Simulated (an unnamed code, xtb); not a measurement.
Molecule: InH (charge 0, triplet). This is an excited triplet: at this geometry the singlet lies 1.95 eV lower at CCSD(T)/CBS(def2-TZVPPD,def2-QZVPPD). SMILES: [InH]

Atoms: In1, H2. Bonds: In1-H2.

Optimised bond lengths (Å) and angles (degrees) at several levels: GFN2-xTB with xtb; HF/def2-TZVP with the unnamed code; PBE/def2-TZVP with the unnamed code; r2SCAN/def2-TZVP with the unnamed code; MP2/def2-TZVP with the unnamed code.

```
coordinate  GFN2-xTB  HF/def2-TZVP  PBE/def2-TZVP  r2SCAN/def2-TZVP  MP2/def2-TZVP
----------  --------  ------------  -------------  ----------------  -------------
In1-H2         1.963         1.755          1.802             1.771          1.758
```
